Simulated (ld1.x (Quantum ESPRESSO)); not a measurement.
BLYP RRKJ dataset for fluorine, scalar-relativistic all-electron reference.

F (Z = 9), norm-conserving RRKJ (Kleinman–Bylander form), made with ld1.x (Quantum ESPRESSO) 7.5 (BLYP, scalar-relativistic). Core none, reference 1s2 2s2 2p4.5 (charge +0.5). Waves: 2p (bound): rc 1.10 bohr; 1s (bound): rc 0.30 bohr. Local part: the s channel. Core correction: none.

Occupied shells without a wave of their own: 2s. They enter only through the test configuration that unscreens the potential.

All-electron outer shells of the reference configuration (BLYP, scalar-relativistic, ld1.x):

```json
{"shell": "1s", "level (eV)": "-673.89", "outermost node (bohr)": "–", "outermost maximum (bohr)": "0.11"}
{"shell": "2s", "level (eV)": "-38.07", "outermost node (bohr)": "0.24", "outermost maximum (bohr)": "0.76"}
{"shell": "2p", "level (eV)": "-19.24", "outermost node (bohr)": "–", "outermost maximum (bohr)": "0.69"}
```

Q: Does the generator finish with these settings?

A: Yes, a potential is produced.

Q: Tests: 1s2 2s2 2p5; 1s2 2s2 2p4; 1s2 2s2 2p3; 1s2 2s2 2p5.3; 1s2 2s2 2p1; 1s2 2s2 2p2; 1s1 2s2 2p5. Which has the largest error in its energy relative to the reference configuration, and how large is it?

A: 1s2 2s2 2p1, with +1251 meV (all-electron minus pseudo) on +196.87 eV.

A Bessel basis up to 400 Ry misses an occupied level by 2.88 Ry, so cutoffs and ghosts were not judged. The potential misses its own reference levels by up to 1.5 eV, so it is not fit for use.

Run time: the calculation behind this took 2.9 s of wall time on one thread (processor not recorded).
